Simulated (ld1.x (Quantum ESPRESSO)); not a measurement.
# gallium: TM semilocal pseudisation with LDA (PZ), scalar-relativistic reference atom.

ld1.x (Quantum ESPRESSO) 7.5 was run on this input:

```
&input
   title='Ga', zed=31., rel=1, dft='PZ', iswitch=3,
   config='[Ar] 3d10 4s2 4p1',
   nld=3, rlderiv=0.90, eminld=-13.0, emaxld=5.0, deld=0.04
 /
 &inputp
   pseudotype=1, tm=.true., lloc=1,
   nlcc=.true., new_core_ps=.true., rcore=0.35,
   file_pseudopw='Ga.pp', file_wfcaegen='ae.wfc', file_wfcncgen='nc.wfc'
 /
3
3S  1  0   2.00   0.00  0.80  0.80  0.0
3D  3  2  10.00   0.00  0.70  0.70  0.0
3P  2  1   6.00   0.00  0.60  0.60  0.0
 &test
   configts(1)='3s2 3p6 3d10 4s2 4p1'
 /
```

Command:

```bash
ld1.x < Ga.in > Ga.out
```

Resulting log (shortened: banner, matrices, multipoles, cross overlaps and the repeated all-electron block are left out):

```
Program LD1 v.7.5
     --------------------------- All-electron run ----------------------------

     Ga
     scalar relativistic calculation

     atomic number is 31.00
     dft =PZ   lsd =0 sic =0 latt =0  beta=0.20 tr2=1.0E-14
     Exchange-correlation= PZ
                           (   1   1   0   0   0   0   0)
     mesh =1205 r(mesh) = 101.09016 a.u. xmin = -7.00 dx = 0.01250
     1 Ry =  13.60569312 eV, c = 137.03599908

     n l     nl                  e(Ry)          e(Ha)          e(eV)
     1 0     1S 1( 2.00)      -750.4721      -375.2360    -10210.6928
     2 0     2S 1( 2.00)       -92.6130       -46.3065     -1260.0647
     2 1     2P 1( 6.00)       -80.7173       -40.3586     -1098.2145
     3 0     3S 1( 2.00)       -10.8359        -5.4179      -147.4293
     3 1     3P 1( 6.00)        -7.2509        -3.6254       -98.6531
     3 2     3D 1(10.00)        -1.4259        -0.7130       -19.4009
     4 0     4S 1( 2.00)        -0.6743        -0.3372        -9.1745
     4 1     4P 1( 1.00)        -0.2012        -0.1006        -2.7381

     final scf error:  4.2E-15 reached in  29 iterations

     Etot =   -3882.236433 Ry,   -1941.118217 Ha,  -52820.517539 eV

     Ekin =    3946.721748 Ry,    1973.360874 Ha,   53697.884951 eV
     Encl =   -9361.643666 Ry,   -4680.821833 Ha, -127371.650844 eV
     Eh   =    1677.889087 Ry,     838.944544 Ha,   22828.844013 eV
     Exc  =    -145.203603 Ry,     -72.601801 Ha,   -1975.595657 eV

     normalization and overlap integrals

     s(1S/1S) =  1.000000  <r> =   0.0487  <r2> =    0.0032  r(max) =   0.0319
     s(2S/2S) =  1.000000  <r> =   0.2182  <r2> =    0.0562  r(max) =   0.1833
     s(2P/2P) =  1.000000  <r> =   0.1909  <r2> =    0.0447  r(max) =   0.1464
     s(3S/3S) =  1.000000  <r> =   0.6531  <r2> =    0.4929  r(max) =   0.5647
     s(3P/3P) =  1.000000  <r> =   0.6799  <r2> =    0.5459  r(max) =   0.5647
     s(3D/3D) =  1.000000  <r> =   0.8112  <r2> =    0.8646  r(max) =   0.5305
     s(4S/4S) =  1.000000  <r> =   2.3304  <r2> =    6.3255  r(max) =   1.8748
     s(4P/4P) =  1.000000  <r> =   3.3736  <r2> =   13.7367  r(max) =   2.5307

     ------------------------ End of All-electron run ------------------------

     --------------------- Generating NC pseudopotential ---------------------

      Generating local pot.: lloc=1, matching radius rcloc =   0.6000

      Computing core charge for nlcc:

       r > 0.35 : true rho core
      Core charge pseudized with two Bessel functions
      Integrated core pseudo-charge :   9.11

      Wfc   3S  rcut= 0.791  Using Troullier-Martins method

      Wfc   3D  rcut= 0.698  Using Troullier-Martins method

     ------------------- End of pseudopotential generation -------------------

     Computing logarithmic derivative in   0.90238
     Computing logarithmic derivative in   0.90238
     Computing the partial wave expansion
     R is outside the sphere for l=    0 j= 0.00
       no projector for channel:   1
     R is outside the sphere for l=    2 j= 0.00

     ---------------------- Testing the pseudopotential ----------------------

     Ga
     scalar relativistic calculation

     atomic number is 31.00   valence charge is 21.00
     dft =PZ   lsd =0 sic =0 latt =0  beta=0.20 tr2=1.0E-14
     mesh =1205 r(mesh) = 101.09016 xmin = -7.00 dx = 0.01250

     n l     nl             e AE (Ry)        e PS (Ry)    De AE-PS (Ry)
     1 0     3S   1( 2.00)      -10.83585      -10.83602        0.00017
     2 1     3P   1( 6.00)       -7.25087       -7.25118        0.00032
     3 2     3D   1(10.00)       -1.42594       -1.42585       -0.00008
     2 0     4S   1( 2.00)       -0.67431       -0.69412        0.01980  !
     3 1     4P   1( 1.00)       -0.20125       -0.20193        0.00069

     eps = 7.6E-15  iter = 19

     Etot =   -3882.236433 Ry,   -1941.118217 Ha,  -52820.517539 eV
     Etotps =  -553.987390 Ry,    -276.993695 Ha,   -7537.382416 eV

     Ekin =     246.934284 Ry,     123.467142 Ha,    3359.712092 eV
     Encl =   -1174.815770 Ry,    -587.407885 Ha,  -15984.182842 eV
     Ehrt =     450.631249 Ry,     225.315625 Ha,    6131.150490 eV
     Ecxc =     -85.055827 Ry,     -42.527914 Ha,   -1157.243487 eV
     (Ecc =     -34.470259 Ry,     -17.235129 Ha,    -468.991762 eV)
     Epseu=       8.318674 Ry,       4.159337 Ha,     113.181331 eV

     ---------------------- End of pseudopotential test ----------------------
```

ld1.x takes every shell without a wave as core, so the model core holds the 4p, 4s electrons as well and exchange and correlation see them twice. This cancels in the reference configuration, but the file is broken for other ones, and its errors say nothing about a proper core correction.

Generation and configuration tests took about 1.8 s on one core of a shared server CPU.

Transferability test of the new file with ld1.x, input:

```
&input
   title='Ga', zed=31., rel=1, dft='PZ', iswitch=2,
   config='[Ar] 3d10 4s2 4p1'
 /
 &test
   file_pseudo='Ga.pp', nconf=10,
   configts(1)='3s2 3p6 3d10 4s2 4p1',
   configts(2)='3s2 3p6 3d10 4s2 4p0',
   configts(3)='3s2 3p6 3d10 4s1 4p0',
   configts(4)='3s2 3p6 3d10 4s0 4p0',
   configts(5)='3s2 3p6 3d9 4s0 4p0',
   configts(6)='3s2 3p6 3d10 4s2 4p0.5',
   configts(7)='3s2 3p6 3d10 4s0 4p3',
   configts(8)='3s2 3p6 3d10 4s1 4p1',
   configts(9)='3s2 3p6 3d10 4s2 4p1', lsdts(9)=1,
   configts(10)='3s2 3p6 3d10 4s1 4p0', lsdts(10)=1
 /
```

```bash
ld1.x < Ga.test.in > Ga.test.out
```

Pseudopotential blocks of its output, shortened (energy terms left out):

```
     ---------------------- Testing the pseudopotential ----------------------

     n l     nl             e AE (Ry)        e PS (Ry)    De AE-PS (Ry)
     1 0     3S   1( 2.00)      -10.83585      -10.83602        0.00017
     2 1     3P   1( 6.00)       -7.25087       -7.25118        0.00032
     3 2     3D   1(10.00)       -1.42594       -1.42586       -0.00008
     2 0     4S   1( 2.00)       -0.67431       -0.69412        0.01980  !
     3 1     4P   1( 1.00)       -0.20125       -0.20193        0.00069

     eps = 2.3E-15  iter = 20

     Etot =   -3882.236433 Ry,   -1941.118217 Ha,  -52820.517539 eV
     Etotps =  -553.987392 Ry,    -276.993696 Ha,   -7537.382455 eV

     ---------------------- End of pseudopotential test ----------------------

          ---------------------- Testing the pseudopotential ----------------------

     n l     nl             e AE (Ry)        e PS (Ry)    De AE-PS (Ry)
     1 0     3S   1( 2.00)      -11.45110      -11.46533        0.01423  !
     2 1     3P   1( 6.00)       -7.86631       -7.88062        0.01431  !
     3 2     3D   1(10.00)       -2.03975       -2.05380        0.01405  !
     2 0     4S   1( 2.00)       -1.22440       -1.26775        0.04335  !
     3 1     4P   1( 0.00)       -0.68392       -0.71331        0.02939  !

     eps = 4.5E-15  iter = 12

     Etot =   -3881.803644 Ry,   -1940.901822 Ha,  -52814.629149 eV
     Etotps =  -553.540667 Ry,    -276.770334 Ha,   -7531.304452 eV
     dEtot_ae =       0.432789 Ry
     dEtot_ps =       0.446725 Ry,   Delta E=      -0.013936 Ry

     ---------------------- End of pseudopotential test ----------------------

          ---------------------- Testing the pseudopotential ----------------------

     n l     nl             e AE (Ry)        e PS (Ry)    De AE-PS (Ry)
     1 0     3S   1( 2.00)      -12.34080      -12.37504        0.03423  !
     2 1     3P   1( 6.00)       -8.75582       -8.78982        0.03400  !
     3 2     3D   1(10.00)       -2.92056       -2.95524        0.03468  !
     2 0     4S   1( 1.00)       -1.94604       -2.02613        0.08009  !
     3 1     4P   1( 0.00)       -1.32582       -1.39114        0.06532  !

     eps = 7.4E-16  iter = 12

     Etot =   -3880.223214 Ry,   -1940.111607 Ha,  -52793.126303 eV
     Etotps =  -551.899567 Ry,    -275.949783 Ha,   -7508.976138 eV
     dEtot_ae =       2.013219 Ry
     dEtot_ps =       2.087826 Ry,   Delta E=      -0.074607 Ry

     ---------------------- End of pseudopotential test ----------------------

          ---------------------- Testing the pseudopotential ----------------------

     n l     nl             e AE (Ry)        e PS (Ry)    De AE-PS (Ry)
     1 0     3S   1( 2.00)      -13.31769      -13.37660        0.05891  !
     2 1     3P   1( 6.00)       -9.73206       -9.79024        0.05818  !
     3 2     3D   1(10.00)       -3.88394       -3.94500        0.06106  !
     2 0     4S   1( 0.00)       -2.69787       -2.84650        0.14863  !
     3 1     4P   1( 0.00)       -1.99720       -2.13956        0.14236  !

     eps = 8.7E-15  iter = 21

     Etot =   -3877.900648 Ry,   -1938.950324 Ha,  -52761.526175 eV
     Etotps =  -549.467802 Ry,    -274.733901 Ha,   -7475.890295 eV
     dEtot_ae =       4.335785 Ry
     dEtot_ps =       4.519590 Ry,   Delta E=      -0.183805 Ry

     ---------------------- End of pseudopotential test ----------------------

          ---------------------- Testing the pseudopotential ----------------------

     n l     nl             e AE (Ry)        e PS (Ry)    De AE-PS (Ry)
     1 0     3S   1( 2.00)      -15.10026      -15.16185        0.06159  !
     2 1     3P   1( 6.00)      -11.49671      -11.55687        0.06016  !
     3 2     3D   1( 9.00)       -5.58939       -5.65176        0.06238  !
     2 0     4S   1( 0.00)       -3.74484       -3.92776        0.18291  !
     3 1     4P   1( 0.00)       -2.93917       -3.10421        0.16504  !

     eps = 6.2E-15  iter = 18

     Etot =   -3873.180385 Ry,   -1936.590193 Ha,  -52697.303732 eV
     Etotps =  -544.685182 Ry,    -272.342591 Ha,   -7410.819435 eV
     dEtot_ae =       9.056048 Ry
     dEtot_ps =       9.302210 Ry,   Delta E=      -0.246163 Ry

     ---------------------- End of pseudopotential test ----------------------

          ---------------------- Testing the pseudopotential ----------------------

     n l     nl             e AE (Ry)        e PS (Ry)    De AE-PS (Ry)
     1 0     3S   1( 2.00)      -11.12116      -11.12881        0.00765  !
     2 1     3P   1( 6.00)       -7.53627       -7.54404        0.00777  !
     3 2     3D   1(10.00)       -1.71083       -1.71821        0.00738  !
     2 0     4S   1( 2.00)       -0.93361       -0.96413        0.03053  !
     3 1     4P   1( 0.50)       -0.42800       -0.44133        0.01333  !

     eps = 2.5E-15  iter = 16

     Etot =   -3882.080586 Ry,   -1941.040293 Ha,  -52818.397136 eV
     Etotps =  -553.828144 Ry,    -276.914072 Ha,   -7535.215774 eV
     dEtot_ae =       0.155847 Ry
     dEtot_ps =       0.159248 Ry,   Delta E=      -0.003401 Ry

     ---------------------- End of pseudopotential test ----------------------

          ---------------------- Testing the pseudopotential ----------------------

     n l     nl             e AE (Ry)        e PS (Ry)    De AE-PS (Ry)
     1 0     3S   1( 2.00)      -11.10384      -11.11362        0.00978  !
     2 1     3P   1( 6.00)       -7.51842       -7.52804        0.00963  !
     3 2     3D   1(10.00)       -1.68592       -1.69542        0.00950  !
     2 0     4S   1( 0.00)       -0.82530       -0.85077        0.02547  !
     3 1     4P   1( 3.00)       -0.30515       -0.30286       -0.00229

     eps = 6.5E-15  iter = 15

     Etot =   -3881.240954 Ry,   -1940.620477 Ha,  -52806.973355 eV
     Etotps =  -552.944345 Ry,    -276.472173 Ha,   -7523.191073 eV
     dEtot_ae =       0.995479 Ry
     dEtot_ps =       1.043047 Ry,   Delta E=      -0.047568 Ry

     ---------------------- End of pseudopotential test ----------------------

          ---------------------- Testing the pseudopotential ----------------------

     n l     nl             e AE (Ry)        e PS (Ry)    De AE-PS (Ry)
     1 0     3S   1( 2.00)      -11.58798      -11.60813        0.02016  !
     2 1     3P   1( 6.00)       -8.00293       -8.02302        0.02009  !
     3 2     3D   1(10.00)       -2.17235       -2.19236        0.02001  !
     2 0     4S   1( 1.00)       -1.30483       -1.35030        0.04547  !
     3 1     4P   1( 1.00)       -0.74971       -0.77359        0.02388  !

     eps = 1.3E-15  iter = 14

     Etot =   -3881.256099 Ry,   -1940.628050 Ha,  -52807.179421 eV
     Etotps =  -552.974931 Ry,    -276.487466 Ha,   -7523.607217 eV
     dEtot_ae =       0.980334 Ry
     dEtot_ps =       1.012461 Ry,   Delta E=      -0.032128 Ry

     ---------------------- End of pseudopotential test ----------------------

          ---------------------- Testing the pseudopotential ----------------------

     n l     nl             e AE (Ry)        e PS (Ry)    De AE-PS (Ry)
     1 0     3S   1( 1.00)      -10.83199      -10.83394        0.00196
     2 1     3P   1( 3.00)       -7.24722       -7.24928        0.00206
     3 2     3D   1( 5.00)       -1.42382       -1.42518        0.00136
     2 0     4S   1( 1.00)       -0.68927       -0.70531        0.01605  !
     3 1     4P   1( 1.00)       -0.21672       -0.21343       -0.00329
     1 0     3S   2( 1.00)      -10.83070      -10.83237        0.00166
     2 1     3P   2( 3.00)       -7.24551       -7.24736        0.00185
     3 2     3D   2( 5.00)       -1.41908       -1.42081        0.00173
     2 0     4S   2( 1.00)       -0.65009       -0.67745        0.02736  !
     3 1     4P   2( 0.00)       -0.17653       -0.18568        0.00915  !

     eps = 8.0E-15  iter = 16

     Etot =   -3882.246271 Ry,   -1941.123136 Ha,  -52820.651397 eV
     Etotps =  -553.994307 Ry,    -276.997154 Ha,   -7537.476534 eV
     dEtot_ae =      -0.009838 Ry
     dEtot_ps =      -0.006915 Ry,   Delta E=      -0.002924 Ry

     ---------------------- End of pseudopotential test ----------------------

          ---------------------- Testing the pseudopotential ----------------------

     n l     nl             e AE (Ry)        e PS (Ry)    De AE-PS (Ry)
     1 0     3S   1( 1.00)      -12.33987      -12.37584        0.03598  !
     2 1     3P   1( 3.00)       -8.75573       -8.79137        0.03564  !
     3 2     3D   1( 5.00)       -2.92507       -2.96045        0.03538  !
     2 0     4S   1( 1.00)       -1.98413       -2.05160        0.06747  !
     3 1     4P   1( 0.00)       -1.36083       -1.41283        0.05199  !
     1 0     3S   2( 1.00)      -12.33455      -12.36968        0.03514  !
     2 1     3P   2( 3.00)       -8.74875       -8.78372        0.03497  !
     3 2     3D   2( 5.00)       -2.90842       -2.94539        0.03696  !
     2 0     4S   2( 0.00)       -1.88949       -1.99534        0.10586  !
     3 1     4P   2( 0.00)       -1.27086       -1.36517        0.09431  !

     eps = 1.3E-15  iter = 17

     Etot =   -3880.245818 Ry,   -1940.122909 Ha,  -52793.433843 eV
     Etotps =  -551.913579 Ry,    -275.956790 Ha,   -7509.166792 eV
     dEtot_ae =       1.990615 Ry
     dEtot_ps =       2.073813 Ry,   Delta E=      -0.083198 Ry

     ---------------------- End of pseudopotential test ----------------------
```
